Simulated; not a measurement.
Task: The astatine ion At2+, [Hg] 6p3. All-electron calculation, non-relativistic Kohn-Sham, PBE, spin-polarised, spherical densities, point nucleus. Program: a radial shooting solver on a logarithmic mesh with Libxc functionals. Every spin shell is full or empty, so the densities are truly spherical. Functionals are evaluated on that one density, not self-consistently. Rank these orbital-free kinetic functionals by their error against the exact value of the orbitals, and give that value: Thomas-Fermi, TF + vW/9, revAPBEK, Perdew 92, Thakkar, LKT, DePristo-Kress, Ernzerhof.

Result: Exact: 21265.0 hartree. From best to worst, with 100 (|E| - |E exact|)/|E exact| (equal figures are ties): DePristo-Kress -0.19, revAPBEK +0.19, Ernzerhof -0.46, Perdew 92 -0.65, TF + vW/9 -0.66, Thakkar -0.78, Thomas-Fermi -4.51, LKT +15.56.

Timing: the calculation behind this took 0.45 s of wall time on one thread (processor not recorded).
